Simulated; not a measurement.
# Reading a saddle point

A first-order saddle point of Si$_{4}$H$_{11}$O$_{4}$F, closed shell, PBE0-D4/def2-TZVP, with one imaginary mode of 932i cm⁻¹:

```tsv
atom	x (Å)	y (Å)	z (Å)
Si1	-0.7128	0.3330	0.5258
O2	-0.2260	0.1817	-1.2797
Si3	0.6541	-1.0164	-2.0143
O4	0.1746	1.6791	0.7296
Si5	1.2374	2.5430	-0.1757
O6	-0.0660	-1.1333	0.8330
Si7	-0.0902	-2.1576	2.1260
F8	-1.6095	0.4750	1.8778
H9	-1.4838	0.4590	-1.3220
O10	-2.2109	0.4849	-0.4560
H11	-0.0575	-2.3180	-1.9550
H12	0.8122	-0.6184	-3.4367
H13	1.9854	-1.1286	-1.3757
H14	2.3280	1.6852	-0.7050
H15	0.5389	3.2026	-1.3100
H16	1.8181	3.5825	0.7085
H17	-1.4678	-2.6523	2.3707
H18	0.4273	-1.4849	3.3428
H19	0.7905	-3.2988	1.7751
H20	-2.8422	1.1825	-0.2590
```

Program: an electronic-structure code. Basis: def2-TZVPP and def2-QZVPP. Cores are frozen in the correlated methods. Extrapolation: Hartree–Fock as exp(−7.88 √X), correlation as X^−2.97.

(1) Which contacts change along the imaginary mode, and what lies on either side? (A judgement: the text doesn't fix the answer.)

(2) Which side is lower, and how far does the saddle lie above each? (Judge from chemistry; the value comes from the calculation.)

T1 diagnostic: at most 0.012.

## Answers

(1) By the calculation: The step is Si₄H₉O₃F ([F][Si]([O][SiH3])([O][SiH3])[O][SiH3]) + H₂O → Si₃H₇O₃F ([OH][Si]([F])([O][SiH3])[O][SiH3]) + SiH₄O ([OH][SiH3]), with the molecules in contact on both sides. Shortening one way: Si1–O10, O2–H9; lengthening the same way: Si1–O2, H9–O10.
```csv
pair,one side (Å),saddle (Å),other side (Å)
Si1–O10,3.09,1.80,1.64
O2–H9,3.92,1.29,0.97
Si1–O2,1.60,1.88,3.35
H9–O10,0.96,1.13,1.91
```

(2) By the calculation: The side with Si1–O2, H9–O10 short is lower by 4.75 kcal/mol; the saddle lies 32.07 kcal/mol above it and 27.33 kcal/mol above the other (CCSD(T) at an estimated basis limit (MP2 extrapolated from triple and quadruple zeta, plus CCSD(T) − MP2 in triple zeta); electronic energies).

Labels in which every atom is bracketed show which atoms are joined, not bond orders.

For scale, one of the runs: CCSD(T)/def2-TZVPP, 477 basis functions, launched by `dft run in.yaml --threads 4 --pin off --events-out ev --progress --plain --max-ram 41984MiB --backend cuda --devices 0, --max-vram 37GiB`. The run took 79 s on 4 CPU threads of an AMD EPYC 7R13 and a share of one NVIDIA H100 (shared host), with 1.2 GiB of host memory at its peak.
